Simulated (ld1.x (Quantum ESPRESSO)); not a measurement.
## Pu (Z = 94) ultrasoft: all-electron and pseudo phase curves

ld1.x (Quantum ESPRESSO) 7.5 input, shortened:

```
&input
   title='Pu', zed=94., rel=1, dft='PBESOL', iswitch=3,
   config='[Rn] 5f6 6d0 7s1 7p0'
 /
 &inputp
   pseudotype=3, tm=.true., lloc=-1, rcloc=2.40,
   nlcc=.true., rcore=1.10,
   which_augfun='PSQ', rmatch_augfun_nc=.true.
 /
8
6S  1  0   2.00   0.00  2.05  2.75  0.0
7S  2  0   1.00   0.00  2.05  2.75  0.0
6P  2  1   6.00   0.00  2.30  2.55  0.0
7P  3  1   0.00   0.00  2.30  2.55  0.0
6D  3  2   0.00   0.00  3.00  3.65  0.0
6D  3  2   0.00   4.60  3.00  3.65  0.0
5F  4  3   6.00   0.00  1.20  1.40  0.0
5F  4  3   0.00   2.85  1.20  1.40  0.0
 &test
   configts(1)='5f6 6s2 6p6 6d0 7s1 7p0'
 /
```

The phase is arctan(r·u′/u) with u = r·R(r), unwrapped; energies in Ry, scanned from -6 to 5 Ry. A pole is an energy at which the radial function vanishes at the test radius. The pseudo phase is shifted by a multiple of π to meet the all-electron one at the reference energy, and phase errors are pseudo minus all-electron; the curves can meet again beyond the range given. Levels narrower than the energy grid can be missing from the lists of poles.

**Question.** For each channel, where are the poles, and over which energies does the pseudopotential scatter like the atom?

**Answer.**

```csv
channel,radius (bohr),reference energy (Ry),"poles, all-electron","poles, pseudo",unbroken range about the reference energy with phases within 0.05 rad,phase error 1 Ry above the reference energy (rad)
s,3.96,-0.66,"0.13, 4.21","0.13, 4.38",below 1.7,+0.001
p,3.96,-0.37,"-2.08, 1.15","-2.08, 1.16",below 2.7,+0.001
d,3.96,-0.50,"-0.19, 2.82","-0.19, 2.83",below 0.8,+0.012
f,3.96,-0.60,"-0.57, 1.73","-0.57, 1.73",the whole range,+0.001
```

The ghost test of this file was not conclusive. Its overlap operator is not positive definite in a basis up to 400 Ry (lowest eigenvalue p -0.02), so the file is unfit for use: the generalised eigenproblem breaks down once the basis is large enough, and its test numbers describe a broken file.

Phases in the s channel:

```tsv
E (Ry)	all-electron	pseudo
-6.00	1.459	1.459
-5.48	1.452	1.452
-4.96	1.445	1.445
-4.44	1.435	1.435
-3.92	1.429	1.429
-3.40	1.411	1.411
-2.88	1.390	1.390
-2.36	1.358	1.358
-1.84	1.301	1.301
-1.32	1.154	1.154
-0.80	0.070	0.070
-0.28	-1.404	-1.404
0.24	-1.599	-1.598
0.76	-1.707	-1.705
1.28	-1.862	-1.854
1.80	-2.543	-2.455
2.32	-4.270	-4.219
2.84	-4.547	-4.530
3.36	-4.637	-4.626
3.88	-4.688	-4.677
4.40	-4.725	-4.713
4.92	-4.760	-4.745
```

Cost: the calculation behind this took 2.9 s (wall time) on one thread (processor not recorded).
